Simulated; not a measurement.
# Relative stability

Two isomers of CH3LiOSi, singlet, relaxed at PBE0-D4/def2-TZVP (vibrations not checked).

A:

```
7
angstrom
Li -0.2650 -2.9209 1.2127
O 0.2642 -1.4641 0.7027
Si 0.5141 -0.0107 0.1277
C -0.5835 1.0634 -0.6039
H 1.9254 0.4337 0.2707
H -0.2190 2.0292 -0.9389
H -1.6362 0.8694 -0.7710
```

B:

```xyz
7
angstrom
Li -1.3602 -1.9356 -1.1291
C -0.3026 -1.0795 0.1939
Si 0.3969 0.4436 0.4129
O 0.3056 1.7229 -0.6299
H -0.0598 -1.7066 1.0629
H 1.2196 1.0006 1.5170
H -0.1995 1.5547 -1.4276
```

Computed with an electronic-structure code (basis: def2-TZVPP); correlated methods freeze the cores. The outer core shell of Li, Na, Mg and K is correlated. B3LYP uses VWN-RPA correlation.

Which structure is lower at CCSD(T), and by how much? (An estimate is asked for; the value comes from the calculation.)

By the calculation: A, by 41.49 kcal/mol (electronic energy, against the other). By their contacts, A is CH₃LiOSi ([Li][O][SiH][CH2]) and B is CH₃LiOSi ([Li][CH][SiH][OH]).

All methods give the same order:

| method | E(B) − E(A) (kcal/mol) |
| --- | --- |
| PBE-D4 | 40.47 |
| r2SCAN-D4 | 42.16 |
| PBE0-D4 | 41.44 |
| B3LYP-D4 | 43.74 |
| wB97M-V | 42.21 |
| HF | 45.59 |
| MP2 | 42.17 |
| CCSD | 42.58 |
| CCSD(T) | 41.49 |

T1 diagnostic: at most 0.015.

Labels in which every atom is bracketed show which atoms are joined, not bond orders.

Timing: 12 timed runs behind this (inputs of 7 atoms) needed 1.5 to 27 s of wall time each (median 3.4 s), on 2 threads of Arm Neoverse V1 or Arm Neoverse V2. Of these: PBE-D4/def2-TZVPP (2 runs), 1.5 to 2.6 s each; CCSD(T)/def2-TZVPP (2 runs), 22 to 27 s each. This isn't a like-for-like benchmark. The hosts were shared with other jobs. The program was a development build.
